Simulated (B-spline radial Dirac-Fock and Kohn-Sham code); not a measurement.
# X-ray scattering factor of Cm⁴⁶⁺

System: Cm⁴⁶⁺, configuration [Kr] 4d10 4f4.

Input of the calculation (task.json; shells as n, l, electrons):

```json
{"items": [{
  "Z": 96,
  "q": 46,
  "cfg": [[1, 0, 2], [2, 0, 2], [2, 1, 6], [3, 0, 2], [3, 1, 6], [3, 2, 10], [4, 0, 2], [4, 1, 6], [4, 2, 10], [4, 3, 4]],
  "A": 247,
  "rrms": 5.8153,
  "do": ["scatter"],
  "s": [0.0, 0.05, 0.1, 0.15, 0.2, 0.25, 0.3, 0.35, 0.4, 0.45, 0.5, 0.6, 0.7, 0.8, 0.9, 1.0, 1.1, 1.2, 1.4, 1.6, 1.8, 2.0, 2.5, 3.0, 3.5, 4.0, 5.0, 6.0],
  "pz": [0, 0.1, 0.15, 0.22, 0.32, 0.47, 0.68, 1.0, 1.5, 2.2, 3.2, 4.7, 6.9, 10.0, 15.0, 22.0, 32.0, 47.0, 69.0, 100.0, 150.0],
  "hv_scatter": [1000, 5000, 8047.8, 17479.3, 30000, 50000, 500000, 1000000]
}]}
```

Launch: `python xray_run.py task.json out`

Method: relativistic Hartree-Fock (Dirac-Fock) wave functions, averaged over the configuration. Computed with a B-spline atomic structure program. f₀ is the Fourier transform of the spherical electron density, S the Waller-Hartree incoherent function, and s = sin θ/λ.

```tsv
s (Å⁻¹)	f₀	S
0	50.000	0.000
0.05	49.951	0.037
0.1	49.805	0.149
0.15	49.562	0.334
0.2	49.225	0.589
0.25	48.797	0.912
0.3	48.282	1.298
0.35	47.683	1.742
0.4	47.006	2.240
0.45	46.257	2.785
0.5	45.442	3.373
0.6	43.639	4.650
0.7	41.651	6.024
0.8	39.536	7.452
0.9	37.351	8.898
1	35.147	10.334
1.1	32.973	11.740
1.2	30.869	13.103
1.4	26.995	15.678
1.6	23.690	18.055
1.8	21.001	20.255
2	18.884	22.298
2.5	15.411	26.755
3	13.221	30.297
3.5	11.362	33.050
4	9.633	35.229
5	6.947	38.518
6	5.472	40.930
```

f₀ starts at the number of electrons, 50, and has fallen to half at s ≈ 1.52 Å⁻¹. The sum of ⟨r²⟩ over the electrons is 2.660 bohr².
